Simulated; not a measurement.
Reactions of C₃H₆ClFO, SMILES `CC(O)(Cl)CF`.

Program: an electronic-structure code. Geometries: PBE0-D4/def2-TZVP. ΔE: electronic, gas phase. CCSD(T)/CBS adds triple-zeta CCSD(T) − MP2 to the extrapolated MP2 energy (def2 sets, frozen cores). This one scheme is used for every species, atoms too. For atomizations the MP2-based limit and the directly extrapolated one differ by several kJ/mol either way, and by 10 to 25 for some Ge, Se and Sn compounds, so smaller differences from it don't rank the levels. Functionals use def2-TZVPP. No spin–orbit coupling; open shells (•) take unrestricted orbitals. Spin–orbit coupling would lower the free atoms: a little for C, Cl, F, O. def2 core potentials past Kr. For In, Sn outer-core shells are correlated without core-valence functions, so the limit isn't a true one: a few kJ/mol of doubt a bond, and 10 to 20 or more in all where bonds break to atoms. Each species was taken in one conformer, which may not be the lowest.

| reaction | ωB97X-V (eV) | HF/CBS(def2) (eV) | ωB97M-V (eV) |
| --- | --- | --- | --- |
| `CC(O)(Cl)CF` → 3 C• + Cl• + F• + 6 H• + O• | 47.80 | 34.12 | 47.89 |
| `CC(O)(Cl)CF` + `[OH][SnH]([F])[O][SiH3]` → `C[O][SnH]([F])[O][SiH3]` + `OC(Cl)CF` | 0.79 | 0.68 | 0.83 |
| `CC(O)(Cl)CF` + H₂ → `CC(O)Cl` + fluoromethane | -0.33 | -0.65 | -0.32 |
| `CC(O)(Cl)CF` + H₂ → `CC(C)(O)Cl` + H–F | -0.99 | -1.10 | -1.02 |
| `CC(O)(Cl)CF` → `CC(Cl)OCF` | 0.18 | 0.08 | 0.21 |
| `CC(O)(Cl)CF` + H₂ → `OC(Cl)CF` + CH₄ | -0.48 | -0.73 | -0.48 |
| `CC(O)(Cl)CF` + H–F → `CC(O)(F)CF` + HCl | -0.18 | -0.34 | -0.15 |
| `CC(O)(Cl)CF` + `CB1C=C1` → `CB1C=C1CF` + `CC(O)Cl` | -0.01 | -0.09 | 0.01 |
| `CC(O)(Cl)CF` → `[CH]F` + `CC(O)Cl` | 4.06 | 3.45 | 3.99 |
| `CC(O)(Cl)CF` + `[SH][InH2]` → `FC[S][InH2]` + `CC(O)Cl` | 0.36 | 0.36 | 0.37 |

(1) Give the CCSD(T)/CBS values in the same order. (An estimate is asked.)

Largest T1 diagnostic: 0.018, for `[CH]F`.

Answers

(1) Computed: 47.74, 0.85, -0.33, -1.14, 0.23, -0.45, -0.03, 0.02, 4.01, 0.36 eV.

Wall-clock times of runs on species here (2 to 13 atoms): PBE0-D4/def2-TZVPP single point (18 runs), 0.05 to 5.5 s each on 2 to 4 threads, plus one NVIDIA H100 GPU for one of the runs; PBE0-D4/def2-TZVP vibrational analysis (16 runs), 0.15 s to 3.3 min each on 2 to 4 threads. They ran on various AMD EPYC, Arm Neoverse and Intel Xeon processors (where recorded). Some hosts and some GPUs were shared, so the times are rough. The program was a development build.
